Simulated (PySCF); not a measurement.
Predicted microwave data (PySCF 2.14.0, PBE0-D3(BJ)/def2-SVP geometry optimisation, gas phase) for one isomer of C5H9NO:

* Rotational constants: A = 4622, B = 2506, C = 1738 MHz
* Dipole components: |μa| = 3.91 D, |μb| = 0.74 D, |μc| = 0.08 D
* Inertial defect: -20.20 u·Å²
* κ: -0.47

Question: Which candidate fits, each taken in the one conformer that was computed?
A. `[CH3:1][C:2](=[O:3])[NH:4][CH:5]1[CH2:6][CH2:7]1` with C1–C2–N4–C5 180°, C2–N4–C5–C6 -142°
B. `[CH3:1][N:2]([CH3:3])/[CH:4]=[CH:5]/[CH:6]=[O:7]` with C4–C5–C6–O7 0°
C. `[O:1]=[C:2]1[CH2:3][CH2:4][CH2:5][CH2:6][NH:7]1` with O1–C2–C3–C4 161°, C2–C3–C4–C5 47°, C3–C4–C5–C6 -61°, C4–C5–C6–N7 49°

Answer: C. It is O=C1CCCCN1, an asymmetric top, point group C1. The candidates at the same level (rigid rotor, commonest isotopes):

```csv
SMILES,A (MHz),B (MHz),C (MHz),μa (D),μb (D),μc (D),Δ (u·Å²),point group,rotor
CC(=O)NC1CC1,6700,1454,1332,1.32,3.40,0.04,-43.48,near Cs,near-prolate asymmetric top
CN(C)/C=C/C=O,6298,1351,1129,5.42,1.23,0.14,-6.77,–,near-prolate asymmetric top
O=C1CCCCN1,4622,2506,1738,3.91,0.74,0.08,-20.20,C1,asymmetric top
```

`CC(=O)NC1CC1` has A 45 % too high; `CN(C)/C=C/C=O` has B 46 % too low. No structure here is proved a minimum.

Timing: 3 timed runs behind this (PBE0-D3(BJ)/def2-SVP geometry optimisation; inputs of 16 atoms) took 40 to 83 s of wall time each, on one thread (processor not recorded).
